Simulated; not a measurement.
Reactions of C₂H₂F₂Si, SMILES `C#C[SiH](F)F`.

Isolated molecules relaxed with PBE0-D4/def2-TZVP; ΔE leaves out vibrations. CCSD(T)/CBS is the MP2 limit (def2-TZVPP, def2-QZVPP) plus CCSD(T) − MP2 in def2-TZVPP, frozen cores. This one scheme is used for every species, atoms too. DFT in def2-TZVPP. B3LYP here is the variant with VWN-RPA as its local correlation; programs differ in this. Open shells (•) are unrestricted, without spin–orbit coupling. Spin–orbit coupling would lower the free atoms: a little for F. Bonds to Ge are less sure, by a few kJ/mol each and by 10 to 20 or more in all where they break to atoms, as the def2 sets lack core-valence functions. Scalar relativity is left out up to krypton. Each species was taken in one conformer, which may not be the lowest.

```json
{"reaction": "`C#C[SiH](F)F` + `O=CO` → `C#CC(=O)O` + `F[SiH2]F`", "CCSD(T)/CBS(def2) (eV)": "0.72"}
{"reaction": "`C#C[SiH](F)F` + F• → `C#C[Si](F)F`• + H–F", "CCSD(T)/CBS(def2) (eV)": "-1.66"}
{"reaction": "`C#C[SiH](F)F` + `C=C[SiH2]S` → `C=C[SiH2]S[SiH](F)F` + `C#C`", "CCSD(T)/CBS(def2) (eV)": "-0.32"}
{"reaction": "`C#C[SiH](F)F` + `O[SiH3]` → `F[SiH](F)O[SiH3]` + `C#C`", "CCSD(T)/CBS(def2) (eV)": "-1.05"}
{"reaction": "`C#C[SiH](F)F` + `[OH]`• → `C#C[Si](F)F`• + H₂O", "CCSD(T)/CBS(def2) (eV)": "-0.98"}
{"reaction": "`C#C[SiH](F)F` + NH₃ → `N[SiH](F)F` + `C#C`", "CCSD(T)/CBS(def2) (eV)": "-0.36"}
{"reaction": "`C#C[SiH](F)F` + `[SiH3]`• → `C#C[Si](F)F`• + SiH₄", "CCSD(T)/CBS(def2) (eV)": "?"}
{"reaction": "`C#C[SiH](F)F` + `[SH][GeH3]` → `F[SiH](F)[S][GeH3]` + `C#C`", "CCSD(T)/CBS(def2) (eV)": "-0.33"}
{"reaction": "`C#C[SiH](F)F` + `C[SiH3]` → `C[SiH2][SiH](F)F` + `C#C`", "CCSD(T)/CBS(def2) (eV)": "?"}
{"reaction": "`C#C[SiH](F)F` + `O[SiH](O)O` → `O[SiH](O)O[SiH](F)F` + `C#C`", "CCSD(T)/CBS(def2) (eV)": "?"}
```

(1) Fill in the missing values. (Estimate.)

Largest T1 diagnostic: 0.017, for `C#C[Si](F)F`•.

## Answers

(1) Computed: `C#C[SiH](F)F` + `[SiH3]`• → `C#C[Si](F)F`• + SiH₄: +0.30 eV; `C#C[SiH](F)F` + `C[SiH3]` → `C[SiH2][SiH](F)F` + `C#C`: +0.57 eV; `C#C[SiH](F)F` + `O[SiH](O)O` → `O[SiH](O)O[SiH](F)F` + `C#C`: -1.04 eV.

Wall-clock times of runs on species here (2 to 13 atoms): PBE0-D4/def2-TZVPP single point (23 runs), 0.15 to 4.7 s each on 2 to 4 threads, plus one NVIDIA H100 GPU for 2 of the runs; PBE0-D4/def2-TZVP vibrational analysis (21 runs), 0.8 s to 3.6 min each on 2 to 4 threads, plus one NVIDIA H100 GPU for one of the runs. They ran on various AMD EPYC, Arm Neoverse and Intel Xeon processors (where recorded). Some hosts and some GPUs were shared, and the program was a development build.
